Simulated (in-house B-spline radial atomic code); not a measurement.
Successive ionisation energies of roentgenium; each step leads to the configuration of the next row (after the last: [Kr] 4d6). Dirac energy differences include first-order Breit, QED and recoil terms. NIST's values go from ground level to ground level; the uncertainty of those that are theory runs from under 0.1 % in few-electron ions to several per cent in heavy many-electron ones. Computed with an all-electron radial atomic-structure program (B-spline basis): Dirac-Hartree-Fock, average of the configuration, finite nuclei.

For ions that NIST doesn't list, the configuration is carried over from the isoelectronic series.

| ion | configuration | ionisation energy (eV) | highest orbital | largest mean radius (bohr) |
| --- | --- | --- | --- | --- |
| Rg56+ | [Kr] 4d10 4f9 | 3414.8 | 4f7/2 | 0.25917 |
| Rg57+ | [Kr] 4d10 4f8 | ? | ? | ? |
| Rg58+ | [Kr] 4d10 4f7 | 3607.2 | 4f7/2 | 0.25711 |
| Rg59+ | [Kr] 4d10 4f6 | 3705.0 | 4f7/2 | 0.25608 |
| Rg60+ | [Kr] 4d10 4f5 | 3803.8 | 4f7/2 | 0.25506 |
| Rg61+ | [Kr] 4d10 4f4 | 3903.5 | 4f7/2 | 0.25404 |
| Rg62+ | [Kr] 4d10 4f3 | 4004.3 | 4f7/2 | 0.25302 |
| Rg63+ | [Kr] 4d10 4f2 | 4106.1 | 4f7/2 | 0.252 |
| Rg64+ | [Kr] 4d10 4f1 | ? | ? | ? |
| Rg65+ | [Kr] 4d10 | 4776.5 | 4d5/2 | 0.24997 |
| Rg66+ | [Kr] 4d9 | 4871.0 | 4d5/2 | 0.24912 |
| Rg67+ | [Kr] 4d8 | ? | ? | ? |
| Rg68+ | [Kr] 4d7 | 5061.9 | 4d5/2 | 0.24742 |

Q: Fill in the row of Rg57+.

A: ionisation energy (eV): 3510.5; highest orbital: 4f7/2; largest mean radius (bohr): 0.25814.

Q: Fill in the row of Rg64+.

A: ionisation energy (eV): 4208.9; highest orbital: 4f7/2; largest mean radius (bohr): 0.25098.

Q: Fill in the row of Rg67+.

A: ionisation energy (eV): 4966.1; highest orbital: 4d5/2; largest mean radius (bohr): 0.24827.

Run times: 14 timed runs behind this needed 0.62 to 1.4 s of wall time each (median 0.85 s), on one thread (processor not recorded).
